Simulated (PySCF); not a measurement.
Isomers of C6H4FNO2. Computed with PBE0-D3(BJ)/def2-TZVP geometry optimisation, gas phase in PySCF. Energies are electronic, without zero-point or thermal terms, for one conformer each. No frequencies were run at this level. Point groups hold within 0.08 Å.

Question: Rank from lowest to highest electronic energy at this level (kJ/mol).
A. `c1(ccc([N+]([O-])=O)cc1)F`
B. `O=[N+]([O-])C1=CC=CC=C1F`

Answer: A (0.0), B (29.4).

```tsv
SMILES	E (Eh)	E rel (kJ/mol)	dipole (D)	point group	A, B, C (MHz)
O=[N+]([O-])c1ccc(F)cc1	-535.63688	0.0	3.23	C2v	4013, 812.0, 675.3
O=[N+]([O-])c1ccccc1F	-535.62568	29.4	5.12	C1	2333, 1279, 836.2
```

Question: How do the relative energies change in single points at B97-2/pcSseg-2 (no added dispersion term) on the same geometries?

Answer: 
```csv
SMILES,PBE0-D3(BJ)/def2-TZVP (kJ/mol),B97-2/pcSseg-2 (kJ/mol),shift
O=[N+]([O-])c1ccc(F)cc1,0.0,0.0,0.0
O=[N+]([O-])c1ccccc1F,29.4,29.6,+0.2
```

Each column counts from its own lowest isomer. The order is unchanged; the largest shift is 0.2 kJ/mol.

Wall time of the runs with 14 atoms in the input: B97-2/pcSseg-2 NMR shielding (2 runs), 32 s to 2.1 min each; PBE0-D3(BJ)/def2-TZVP geometry optimisation (2 runs), 3.8 to 13 min each. They ran on 2 threads of AMD EPYC or AMD EPYC 9R45. This isn't a like-for-like benchmark. The hosts were shared with other jobs, which can slow a run.
